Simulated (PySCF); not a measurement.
Positional isomers: azulene fluoro+boryl. All species are isolated molecules in the gas phase. One relaxed conformer stands for each flexible species; it need not be the lowest. Strings in code marks are SMILES. All members: neutral, multiplicity 1. Level: TPSSh-D3(BJ)/def2-TZVP // B3LYP-D3(BJ)/def2-SVP (PySCF), beside PBE-D3(BJ)/def2-TZVP // B3LYP-D3(BJ)/def2-SVP (PySCF) at the same geometries.  Orbital energies are measured against the vacuum level.

| species | LUMO, PBE (eV) | LUMO, TPSSh-D3(BJ) (eV) |
|---|---|---|
| `Bc1cc2cccc(F)cc-2c1` (H–B–C–C torsion 0°) | -3.76 | -3.34 |
| `Bc1ccc(F)cc2cccc1-2` (H–B–C–C torsion 180°) | -3.75 | -3.33 |
| `Bc1cc2cccccc-2c1F` (H–B–C–C torsion 0°) | -3.72 | withheld |
| `Bc1ccc(F)c2cccc-2c1` (H–B–C–C torsion 0°) | -3.27 | -2.84 |
| `Bc1ccc2c(F)ccccc1-2` (H–B–C–C torsion 0°) | -3.24 | -2.81 |
| `Bc1c(F)cccc2cccc1-2` (H–B–C–C torsion 88°) | -3.06 | -2.65 |

**Question.** Fit y = a + b·x, y being the LUMO at the first level, to the 5 complete rows by least squares, with x = the PBE value in eV. Give a, b and the rms residual, and predict the withheld value.

**Answer.** Means of the 5 rows: x̄ = -3.416, ȳ = -2.994 eV. Σ(x − x̄)² = 0.40892 and Σ(x − x̄)(y − ȳ) = 0.40858, so b = 0.999 and a = ȳ − b·x̄ = 0.419 eV. The rms residual is 0.007 eV. At x = -3.72 the line gives -3.30 eV. The run for `Bc1cc2cccccc-2c1F` (H–B–C–C torsion 0°) gave -3.30 eV, so the line is off by 0.00 eV, within twice the rms residual.

Codes: PySCF.
